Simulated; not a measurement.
Two isomers of CH8O2Si2: A = `C[SiH](O)[SiH2]O`, B = `CO[SiH2][SiH2]O`.

Computed with an electronic-structure code on PBE0-D4/def2-TZVP structures; ΔE is electronic, products minus reactants. CBS: MP2 limit from def2 TZ/QZ plus the TZ coupled-cluster correction, frozen cores. Functionals use def2-TZVPP. B3LYP here is the variant with VWN-RPA as its local correlation; programs differ in this. Each species was taken in one conformer, which may not be the lowest.

Task: Which isomer does CCSD(T)/CBS put lower? Give the gap. (An estimate is asked.)

Result: Computed: A, by 106.0 kJ/mol.

Task: Give E(B) − E(A) in kJ/mol with PBE0-D4, MP2/def2-TZVPP, B3LYP, ωB97M-V, HF/def2-TZVPP, B3LYP-D4, r2SCAN-D4. (Best estimate.)

Result: the program gave: PBE0-D4 105.5, MP2/def2-TZVPP 109.5, B3LYP 95.3, ωB97M-V 106.0, HF/def2-TZVPP 85.3, B3LYP-D4 98.7, r2SCAN-D4 107.0. None reverses the order clearly.

Largest T1 diagnostic: 0.012.

The D4 term adds +3.4 kJ/mol with B3LYP and +1.8 kJ/mol with PBE0; it sums over pairs of atoms, weighted by their polarisabilities, and B3LYP, whose exchange is more repulsive, gets the larger term. In def2-TZVPP, CCSD(T) changes the Hartree–Fock value by +17.2 kJ/mol (the triples alone add +1.6 kJ/mol) and MP2 changes it by +24.2 kJ/mol.

Wall times of runs on species here: CCSD(T)/def2-TZVPP single point (2 runs), 4.4 s to 4.4 min each. They ran on 2 to 4 threads of AMD EPYC 7R13 or Arm Neoverse V2, plus one NVIDIA H100 GPU for one of the runs. Shared hosts and GPUs; development build.
